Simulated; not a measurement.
## Cost against result

Saddle point of CH₃BBrFO, singlet (CH₃BBrFO ([CH3][O][B]([F])[Br]) → CH₂BFO ([F][B]1[CH2][O]1) + HBr; bonds formed: B1–C4, Br2–H5; bonds broken: B1–Br2, C4–H5), PBE0-D4/def2-TZVP structure:

```
8
angstrom
B -0.2297 -0.6464 0.4364
Br 1.9298 -1.2225 -0.5471
O -0.1954 0.3837 1.2968
C -0.3657 0.8452 -0.0860
H 0.6548 -0.2683 -0.8032
F -0.8429 -1.8065 0.4170
H 0.4227 1.5238 -0.4043
H -1.3735 1.1909 -0.3095
```

Barriers are electronic and count from the start structure reached by relaxing down the imaginary mode.

Computed with an electronic-structure code (basis: as named in each row); correlated methods freeze the cores. Filled d shells of the heavier atoms are correlated. The def2 sets are not built for correlating such inner shells, so the correlated values are less sure here. B3LYP uses VWN-RPA correlation. Extrapolation: Hartree–Fock as exp(−7.88 √X), correlation as X^−2.97.

Times are rough, for one single point on 4 threads of a shared host (Intel Xeon).

The estimate by CCSD(T) at an estimated basis limit (MP2 extrapolated from triple and quadruple zeta, plus CCSD(T) − MP2 in triple zeta) is 335.4 kJ/mol.

```csv
method,basis,time (s),barrier (kJ/mol),method less estimate
HF,STO-3G,under 1,547.7,212.4
PBE-D4,STO-3G,under 1,383.3,48.0
SPW92,def2-SVP,under 1,272.3,-63.1
PBE-D4,def2-SVP,under 1,283.0,-52.3
B3LYP-D4,6-31G,1,373.7,38.4
PBE0-D4,def2-SVP,1,313.4,-21.9
SPW92,def2-TZVPP,2,273.7,-61.6
PBE-D4,def2-TZVPP,2,283.7,-51.6
BLYP-D4,def2-TZVPP,2,305.6,-29.8
B3LYP-D4,def2-TZVPP,3,327.2,-8.2
wB97M-V,def2-SVP,3,328.9,-6.4
r2SCAN-D4,def2-TZVPP,4,304.9,-30.4
BHLYP-D4,def2-TZVPP,4,361.1,25.8
PBE0-D4,def2-TZVPP,4,311.4,-23.9
CAM-B3LYP-D4,def2-TZVPP,4,341.1,5.7
r2SCAN0-D4,def2-TZVPP,5,324.1,-11.3
RPA on PBE,def2-TZVPP,6,331.2,-4.1
CCSD(T),def2-SVP,6,346.0,10.6
B2PLYP,def2-TZVPP,6,334.2,-1.2
PBE-QIDH,def2-TZVPP,6,331.9,-3.5
wB97X-V,def2-TZVPP,8,335.7,0.3
B97M-V,def2-TZVPP,8,319.5,-15.9
wB97M-V,def2-TZVPP,8,329.4,-5.9
MP2,def2-QZVPP,19,328.7,-6.6
CCSD(T),def2-TZVPP,120,336.5,1.2
```

All methods are single points on the PBE0-D4 structures.

No T1 diagnostic of these runs exceeds 0.012.

Labels in which every atom is bracketed show which atoms are joined, not bond orders.
